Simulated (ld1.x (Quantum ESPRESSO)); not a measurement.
**Ranking ultrasoft potentials for Rn (Z = 86)**

All share these settings but for the change named:

ld1.x (Quantum ESPRESSO) 7.5 input, shortened:

```
&input
   title='Rn', zed=86., rel=1, dft='PZ', iswitch=3,
   config='[Xe] 4f14 5d10 6s2 6p6'
 /
 &inputp
   pseudotype=3, tm=.true., lloc=-1, rcloc=1.85,
   nlcc=.false.,
   which_augfun='PSQ', rmatch_augfun=0.65
 /
6
6S  1  0   2.00   0.00  1.40  1.80  0.0
6S  1  0   0.00   0.25  1.40  1.80  0.0
6P  2  1   6.00   0.00  1.95  2.25  0.0
6P  2  1   0.00  -0.10  1.95  2.25  0.0
5D  3  2  10.00   0.00  0.85  1.15  0.0
5D  3  2   0.00   1.80  0.85  1.15  0.0
 &test
   configts(1)='5d10 6s2 6p6'
 /
```

Cutoff: the first of the cutoffs (Ry, on a coarse ladder) from which the occupation-weighted sum of valence levels, in a spherical-Bessel basis at the reference potential, stays within 10 and 1 mRy of its value at 400 Ry; the density cutoff is not measured.

The base gives 90 Ry.

Of 9 variants that were run, those that failed, showed a ghost or another fault, or gave nearly equal values are left out.

A variant can come out equal or close to the base.

(1) Rank these variants from softest to hardest (loose cutoff).
A. waves 5d (bound): rcut 0.85, rcutus 0.96 bohr; 5d channel at 1.8 Ry: rcut 0.85, rcutus 0.96 bohr
B. waves 5d (bound): rcut 0.85, rcutus 1.52 bohr; 5d channel at 1.8 Ry: rcut 0.85, rcutus 1.52 bohr
C. waves 5d (bound): rcut 0.85, rcutus 1.24 bohr; 5d channel at 1.8 Ry: rcut 0.85, rcutus 1.24 bohr

Answers

(1) B (70 Ry), C (100 Ry), A (120 Ry).

Time and hardware: 4 timed runs behind this took 1.2 to 1.6 s of wall time each, on one thread (processor not recorded).
